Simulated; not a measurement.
Gas-phase electronic energies from the program, PBE0-D4/def2-TZVP geometries. CCSD(T)/CBS adds triple-zeta CCSD(T) − MP2 to the extrapolated MP2 energy (def2 sets, frozen cores). This one scheme is used for every species. DFT in def2-TZVPP. Each species was taken in one conformer, which may not be the lowest.

Consider the hydrogenolysis of a C–Cl bond: `P[SiH2]CCl` + H₂ → `C[SiH2]P` + HCl.

`P[SiH2]CCl`:

Z-matrix (Å, degrees):
```
Si
C 1 1.889
P 1 2.247 2 114.4
H 1 1.490 2 107.6 3 -120.3
H 1 1.485 2 108.5 3 121.6
Cl 2 1.784 1 110.5 3 -61.5
H 2 1.091 1 111.0 3 179.4
H 2 1.090 1 111.8 3 58.3
H 3 1.420 1 93.1 2 44.3
H 3 1.422 1 93.3 2 -49.6
```

H₂:

Z-matrix (Å, degrees):
```
H
H 1 0.746
```

`C[SiH2]P`:

Cartesian coordinates in Å:
```
C -0.975 -1.106 0.392
Si -0.319 0.574 -0.105
P 1.753 0.341 -0.971
H -1.996 -1.024 0.771
H -0.357 -1.548 1.177
H -0.981 -1.787 -0.462
H -0.343 1.501 1.061
H -1.165 1.167 -1.178
H 2.015 1.737 -0.980
H 2.367 0.146 0.296
```

HCl:

Z-matrix (Å, degrees):
```
Cl
H 1 1.279
```

CCSD(T)/CBS gives -0.97 eV.

**Question.** Another level gave -0.95 eV. Which?
A. B2PLYP/def2-TZVPP
B. BHLYP/def2-TZVPP
C. LDA (SPW92)/def2-TZVPP
D. HF/def2-TZVPP

**Answer.** C. LDA (SPW92) -0.95, B2PLYP -1.02, BHLYP -1.10, HF/def2-TZVPP -1.18 eV.

Largest T1 diagnostic among the species: 0.012.

From r2SCAN to r2SCAN0 (25 % exact exchange), in def2-TZVPP and without D4, ΔE moves by −0.05 eV. In def2-TZVPP, CCSD(T) changes the Hartree–Fock value by +0.16 eV (the triples alone add +0.05 eV) and MP2 changes it by +0.20 eV. The D4 term adds +0.10 eV with B3LYP and +0.05 eV with PBE0; it sums over pairs of atoms, weighted by their polarisabilities, and B3LYP, whose exchange is more repulsive, gets the larger term.

B3LYP here is the variant with VWN-RPA as its local correlation; programs differ in this.

CCSD(T)/CBS has its own doubt, a few kJ/mol and more with outer-core shells, so smaller differences from it don't rank the levels.

Wall-clock times of runs on species here (2 to 10 atoms): PBE0-D4/def2-TZVPP single point (4 runs), 0.05 to 5 s each; PBE0-D4/def2-TZVP relaxation (4 runs), 0.15 to 44 s each; CCSD(T)/def2-TZVPP single point (4 runs), 0.1 s to 7 min each; PBE0-D4/def2-TZVP vibrational analysis (4 runs), 0.15 s to 3.4 min each. They ran on 2 threads of Arm Neoverse V1 (where recorded). Some hosts were shared, and the program was a development build.
